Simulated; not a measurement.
Problem. All-electron atom: the astatine ion At55+ in [Ar] 3d10 4s2. All-electron calculation, scalar-relativistic Kohn-Sham, LDA (Slater exchange, Perdew-Wang correlation), spin-polarised, spherical densities, finite nucleus; Fermi nuclear charge, rms radius 5.5391 fm. Program: a radial shooting solver on a logarithmic mesh with Libxc functionals. Some entries of the table are withheld. Estimate them.

orbital,occ.,eigenvalue (hartree),<1/r> (bohr^-1),<r^2> (bohr^2)
1s,2,-3636.965,107.1,0.0003256
2s,2,-753.1193,25.25,(1)
2p,6,-658.4358,21.90,(2)
3s,2,-264.6331,9.534,0.03036
3p,6,-237.5041,8.582,0.03131
3d,10,-212.2057,(3),(4)
4s,2,(5),(6),0.1157

Solution. 
(1) 2s <r^2> (bohr^2): 0.004895
(2) 2p <r^2> (bohr^2): 0.004213
(3) 3d <1/r> (bohr^-1): 8.032
(4) 3d <r^2> (bohr^2): 0.02552
(5) 4s eigenvalue (hartree): -130.8335
(6) 4s <1/r> (bohr^-1): 4.724

Time and hardware: the run behind this took 0.19 s (wall time) on one thread (processor not recorded).
